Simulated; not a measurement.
Species: GaOH5, charge 0, singlet. GaOH5 (SMILES O.[GaH3]).
B3LYP-D3(BJ)/def2-TZVP minimum from the program:
```xyz
7

Ga    -0.4547     0.2251    -0.0650
H     -0.4209     0.8717     1.3770
H      0.0664     1.0887    -1.2820
H     -1.3924    -1.0052    -0.3372
O      1.4846    -0.8460     0.2030
H      1.8434    -0.6441     1.0760
H      2.1220    -0.5200    -0.4443
```

Hartree-Fock and CCSD(T) correlation energies in hartree. Radicals and triplets start from unrestricted determinants; spin-orbit coupling is neglected. Correlated methods leave the cores frozen (noble-gas shells, and filled d and f shells in the p block). No relativity.

```csv
basis,X,E(HF),"E(corr, CCSD(T))"
cc-pVTZ,3,-2001.07730,-0.39677
cc-pVQZ,4,-2001.08756,-0.42086
cc-pV5Z,5,-2001.08955,withheld
```

Question: Fit E(corr) = E∞ + A/X³ to X = 3 and 4, predict X = 5, and compare with the run.

Answer: A = (-0.39677 - (-0.42086))/(1/27 - 1/64) = 1.1251; E∞ = -0.42086 - A/64 = -0.43844; at X = 5, E∞ + A/125 = -0.42944. The run gave -0.42878, 0.66 mEh above the prediction. The same form on X = 4 and 5 gives E∞ = -0.43709, 1.35 mEh above the first estimate.
